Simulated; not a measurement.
Reactions of CH$_{3}$FOTe, SMILES `OC(F)[TeH]`.

Computed with an electronic-structure code on PBE0-D4/def2-TZVP structures; ΔE is electronic, products minus reactants. CBS: MP2 limit from def2 TZ/QZ plus the TZ coupled-cluster correction, frozen cores. This one scheme is used for every species. DFT in def2-TZVPP. def2 core potentials past Kr. For Se, Te outer-core shells are correlated without core-valence functions, which leaves a few kJ/mol of doubt a bond. Scalar relativity is left out up to krypton. Each species was taken in one conformer, which may not be the lowest.

```
                                                 reaction  r2SCAN-D4 (kJ/mol)  CCSD(T)/CBS(def2) (kJ/mol)
  `OC(F)[TeH]` + `B1N[SiH2]1` → `[TeH]B1N[SiH2]1` + `OCF`                 -96                        -102
     `OC(F)[TeH]` + `C[SiH2]N` → `C[SiH](N)[TeH]` + `OCF`                -109                        -116
                `OC(F)[TeH]` + CH₃NH₂ → `NC[TeH]` + `OCF`                  -1                         -10
`OC(F)[TeH]` + `OC[SiH2]Cl` → `OC[SiH2][TeH]` + `OC(F)Cl`                  40                          43
              `OC(F)[TeH]` + `C=CC` → `C=CC[TeH]` + `OCF`                  -1                         -12
                 `OC(F)[TeH]` + HCl → `FC(Cl)[TeH]` + H₂O                  27                          16
 `OC(F)[TeH]` + `O[SiH](O)S` → `O[Si](O)(S)[TeH]` + `OCF`                -103                        -108
 `OC(F)[TeH]` + `[CH3][AlH2]` → `[CH3][AlH][TeH]` + `OCF`                -172                        -177
            `OC(F)[TeH]` + `C[SeH]` → `C[Se]C(O)F` + H₂Te                   2                           1
```

Largest T1 diagnostic: 0.014, for `B1N[SiH2]1`.

Wall times of runs on species here (2 to 11 atoms): PBE0-D4/def2-TZVPP single point (23 runs), 0.2 to 6.5 s each; r2SCAN-D4/def2-TZVPP single point (23 runs), 0.45 to 7.5 s each; PBE0-D4/def2-TZVP relaxation (23 runs), 0.65 to 70 s each; PBE0-D4/def2-TZVP vibrational analysis (20 runs), 0.8 s to 3.5 min each; CCSD(T)/def2-TZVPP single point (23 runs), 0.25 s to 4.8 min each. They ran on 2 to 4 threads of various AMD EPYC and Arm Neoverse processors (where recorded). Some hosts were shared, so the times are rough. The program was a development build.
